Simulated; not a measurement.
C$_{6}$H$_{15}$O$_{3}$ (SMILES COCC[OH+]CCOC), charge +1, singlet, geometry from GFN2-xTB; the program with B3LYP/STO-3G.

A correct input:

The input:
Input:
```yaml
crystal:
  periodic: [false, false, false]
  atoms:
    - {symbol: C, position_ang: [2.00319691, -1.89396112, -0.91123273]}
    - {symbol: O, position_ang: [1.50015849, -0.67816609, -0.38698305]}
    - {symbol: C, position_ang: [2.14069834, -0.24398625, 0.79664265]}
    - {symbol: C, position_ang: [1.32776414, 0.97202909, 1.24030437]}
    - {symbol: O, position_ang: [-0.05234813, 0.55484292, 1.11694357]}
    - {symbol: C, position_ang: [-1.05045260, 1.56388955, 0.83483645]}
    - {symbol: C, position_ang: [-2.14387449, 0.82230397, 0.06615548]}
    - {symbol: O, position_ang: [-1.43833896, 0.05312994, -0.88797458]}
    - {symbol: C, position_ang: [-2.24827539, -0.83590854, -1.63607652]}
    - {symbol: H, position_ang: [1.87905965, -2.70943283, -0.19303736]}
    - {symbol: H, position_ang: [3.05920666, -1.79887752, -1.17234350]}
    - {symbol: H, position_ang: [1.42387121, -2.09787488, -1.80777533]}
    - {symbol: H, position_ang: [2.11392576, -1.03492411, 1.55897449]}
    - {symbol: H, position_ang: [3.18479661, 0.03299634, 0.61385684]}
    - {symbol: H, position_ang: [1.52087935, 1.24957983, 2.27735132]}
    - {symbol: H, position_ang: [1.52288630, 1.81997874, 0.57821014]}
    - {symbol: H, position_ang: [-0.05278531, -0.03565584, 0.25755830]}
    - {symbol: H, position_ang: [-0.61924144, 2.35308437, 0.21299360]}
    - {symbol: H, position_ang: [-1.40884942, 1.97869363, 1.77785478]}
    - {symbol: H, position_ang: [-2.72066924, 0.16824867, 0.73471271]}
    - {symbol: H, position_ang: [-2.83029958, 1.52995730, -0.41167145]}
    - {symbol: H, position_ang: [-1.57841629, -1.35070359, -2.31964258]}
    - {symbol: H, position_ang: [-2.74134646, -1.55956467, -0.98078157]}
    - {symbol: H, position_ang: [-3.00313048, -0.29015983, -2.20592601]}
basis:
  gaussian:
    orbitals: STO-3G
hamiltonian:
  xc: b3lyp
total_charge: 1
```

It converges to -457.16207 Eh.

Edit:
```diff
 total_charge: 1
+scf:
+  occupations: {method: fixed}
```

Predict the outcome of the edited job.

A plane-wave key was typed in a Gaussian-basis run. The program stops before any SCF cycle: `Error: invalid value for 'basis.gaussian': such a run doesn't read scf.occupations; remove what it names`.

Edit:
Input:
```diff
   gaussian:
-    orbitals: STO-3G
+  orbitals: STO-3G
 hamiltonian:
```

Predict the outcome of the edited job.

The block under gaussian lost its indent. The program stops before any SCF cycle: `Error: YAML parse error: error: line 29 column 11: 'gaussian:' is empty; name the basis at 'orbitals', or remove the key`.

Edit:
```diff
 crystal:
-  periodic: [false, false, false]
   atoms:
```

What does the program do after this edit?

periodic was left out. The program stops before any SCF cycle: `Error: YAML parse error: error: line 2 column 3: crystal: missing field 'lattice' (a structure is typed as 'lattice' and 'atoms', a molecule's as 'atoms' in Å alone, or read from a run's directory, 'checkpoint')`.

Edit:
Input:
```diff
   atoms:
-    - {symbol: C, position_ang: [2.00319691, -1.89396112, -0.91123273]}
-    - {symbol: O, position_ang: [1.50015849, -0.67816609, -0.38698305]}
-    - {symbol: C, position_ang: [2.14069834, -0.24398625, 0.79664265]}
-    - {symbol: C, position_ang: [1.32776414, 0.97202909, 1.24030437]}
-    - {symbol: O, position_ang: [-0.05234813, 0.55484292, 1.11694357]}
-    - {symbol: C, position_ang: [-1.05045260, 1.56388955, 0.83483645]}
-    - {symbol: C, position_ang: [-2.14387449, 0.82230397, 0.06615548]}
-    - {symbol: O, position_ang: [-1.43833896, 0.05312994, -0.88797458]}
-    - {symbol: C, position_ang: [-2.24827539, -0.83590854, -1.63607652]}
-    - {symbol: H, position_ang: [1.87905965, -2.70943283, -0.19303736]}
-    - {symbol: H, position_ang: [3.05920666, -1.79887752, -1.17234350]}
-    - {symbol: H, position_ang: [1.42387121, -2.09787488, -1.80777533]}
-    - {symbol: H, position_ang: [2.11392576, -1.03492411, 1.55897449]}
-    - {symbol: H, position_ang: [3.18479661, 0.03299634, 0.61385684]}
-    - {symbol: H, position_ang: [1.52087935, 1.24957983, 2.27735132]}
-    - {symbol: H, position_ang: [1.52288630, 1.81997874, 0.57821014]}
-    - {symbol: H, position_ang: [-0.05278531, -0.03565584, 0.25755830]}
-    - {symbol: H, position_ang: [-0.61924144, 2.35308437, 0.21299360]}
-    - {symbol: H, position_ang: [-1.40884942, 1.97869363, 1.77785478]}
-    - {symbol: H, position_ang: [-2.72066924, 0.16824867, 0.73471271]}
-    - {symbol: H, position_ang: [-2.83029958, 1.52995730, -0.41167145]}
-    - {symbol: H, position_ang: [-1.57841629, -1.35070359, -2.31964258]}
-    - {symbol: H, position_ang: [-2.74134646, -1.55956467, -0.98078157]}
-    - {symbol: H, position_ang: [-3.00313048, -0.29015983, -2.20592601]}
+    - {symbol: C, position_ang: [3.78549353, -3.57906781, -1.72198030]}
+    - {symbol: O, position_ang: [2.83488869, -1.28154818, -0.73129198]}
+    - {symbol: C, position_ang: [4.04533358, -0.46106719, 1.50543643]}
+    - {symbol: C, position_ang: [2.50911058, 1.83686877, 2.34383557]}
+    - {symbol: O, position_ang: [-0.09892363, 1.04850116, 2.11071744]}
+    - {symbol: C, position_ang: [-1.98506772, 2.95532294, 1.57761225]}
+    - {symbol: C, position_ang: [-4.05133563, 1.55392929, 0.12501574]}
+    - {symbol: O, position_ang: [-2.71806671, 0.10040104, -1.67802876]}
+    - {symbol: C, position_ang: [-4.24862474, -1.57963821, -3.09173654]}
+    - {symbol: H, position_ang: [3.55090811, -5.12008600, -0.36478774]}
+    - {symbol: H, position_ang: [5.78106275, -3.39938584, -2.21540814]}
+    - {symbol: H, position_ang: [2.69072662, -3.96440897, -3.41620027]}
+    - {symbol: H, position_ang: [3.99474073, -1.95572313, 2.94603482]}
+    - {symbol: H, position_ang: [6.01839336, 0.06235405, 1.16002131]}
+    - {symbol: H, position_ang: [2.87404544, 2.36136365, 4.30357028]}
+    - {symbol: H, position_ang: [2.87783803, 3.43926137, 1.09265881]}
+    - {symbol: H, position_ang: [-0.09974978, -0.06737977, 0.48671465]}
+    - {symbol: H, position_ang: [-1.17019673, 4.44668501, 0.40249957]}
+    - {symbol: H, position_ang: [-2.66233955, 3.73918905, 3.35965862]}
+    - {symbol: H, position_ang: [-5.14131974, 0.31794391, 1.38840580]}
+    - {symbol: H, position_ang: [-5.34849106, 2.89120028, -0.77794629]}
+    - {symbol: H, position_ang: [-2.98277450, -2.55245986, -4.38348918]}
+    - {symbol: H, position_ang: [-5.18039402, -2.94715010, -1.85340856]}
+    - {symbol: H, position_ang: [-5.67509412, -0.54832261, -4.16859601]}
 basis:
```

Predict the outcome of the edited job.

Coordinates in bohr were typed under position_ang. The run ends without an error, but with the wrong result: -453.13745 Eh against -457.16207 Eh for the correct input (4.02 Eh).
